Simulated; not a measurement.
System: C₂H₉FO₂, charge 0, multiplicity 1. 
Coordinates optimised at B3LYP-D3(BJ)/def2-TZVP:
```xyz
14

F      0.9918    -1.6308    -0.4268
H      0.4530    -1.3170     0.3174
C      1.0924     2.0622    -1.0975
O      0.1473     0.9998    -0.9975
H      1.9457     1.9088    -0.4306
H      0.5787     2.9777    -0.8089
H      1.4546     2.1729    -2.1230
H      0.5852     0.1622    -1.2175
C     -1.8247    -0.8886     1.3485
O     -0.4731    -0.4433     1.2232
H     -2.4363    -0.1282     1.8388
H     -1.8140    -1.7846     1.9661
H     -2.2589    -1.1303     0.3749
H     -0.4338     0.3221     0.6117
```

Dipole moments at this geometry, in debye (magnitudes).

```csv
level,program,dipole (D)
B97M-V/def2-TZVPD,unnamed code,2.15
B3LYP/def2-TZVPD,unnamed code,2.22
PBE0/def2-TZVPD,unnamed code,2.21
r2SCANh/def2-TZVPD,unnamed code,2.21
wB97M-V/def2-TZVPD,unnamed code,2.21
CCSD(T)/aug-cc-pVDZ,unnamed code,2.20
```
